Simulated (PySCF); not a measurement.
## Spinor energies of Pa⁶⁸⁺ (protactinium, charge +68)

Start: [Ar] 3d5; 3d3/2 filled at m_j = -3/2, -1/2, +1/2, +3/2; 3d5/2 filled at m_j = +5/2. Calculated with PySCF 2.14 in an even-tempered Gaussian basis (15 s from 24 bohr⁻², ratio 2.8; 13 p from 31 bohr⁻², ratio 2.8; 8 d from 31 bohr⁻², ratio 2.8; 3 f from 100 bohr⁻², ratio 3): generalised Hartree-Fock with the X2C-1e Hamiltonian and a Gaussian nucleus; one run each with spin-orbit coupling (SO) switched off, then screened by Boettger's factors.

| spinor shell | electrons | ε, spin-free (eV) | ε, screened SO (eV) | weight of nominal j (screened SO) | rms radius, screened SO (bohr) |
| --- | --- | --- | --- | --- | --- |
| 1s1/2 | 2 | -118422.8 | -118340.3 | 1.000 | 0.0155 |
| 2s1/2 | 2 | -26248.0 | -26217.0 | 1.000 | 0.0626 |
| 2p1/2 | 2 | -22776.4 | -25477.4 | 1.000 | 0.0525 |
| 2p3/2 | 4 | -22776.4 | -21790.2 | 1.000 | 0.0616 |
| 3s1/2 | 2 | -9908.9 | -9899.0 | 1.000 | 0.155 |
| 3p1/2 | 2 | -8902.5 | -9606.3 | 1.000 | 0.147 |
| 3d3/2 | 4 | -8152.4 | -8243.0 | 0.999 | 0.139 |
| 3d5/2 | 1 | -8152.4 | -8042.2 | 1.000 | 0.144 |

(1) Where does 3p3/2 lie, and what is the 3p spin-orbit splitting (screened SO)?

| quantity | spin-free | screened SO |
| --- | --- | --- |
| E (hartree) | -22294.70398 | -22381.53101 |
| M_J | 5/2 | 5/2 |
| ⟨J²⟩ | 8.750 | 8.752 |
| ⟨L²⟩ | 0.000 | 7.210 |
| ⟨S²⟩ | 8.750 | 2.650 |

Each row is a mean over spinors that exchange with the open shell spreads, by up to 36.557 eV (3p3/2).

Breit and QED terms are absent; they matter most for the inner s and p1/2 levels.

Densities and radii are taken from the X2C orbitals without a picture-change correction, which distorts them close to the nucleus.

Without spin-orbit coupling the j labels of p, d and f shells carry no meaning; the spin-free column gives the mean over the occupied spinors of each nl shell.

Answers

(1) At -8637.1 eV, 969.21 eV above 3p1/2.

Time and hardware: of two timed runs behind this, the shorter needed 3.4 s of wall time and the longer 8.9 s, on one thread of Intel Xeon 6975P-C. The hosts were shared, so the times are rough. Work shared with other runs, such as the integrals, isn't counted.
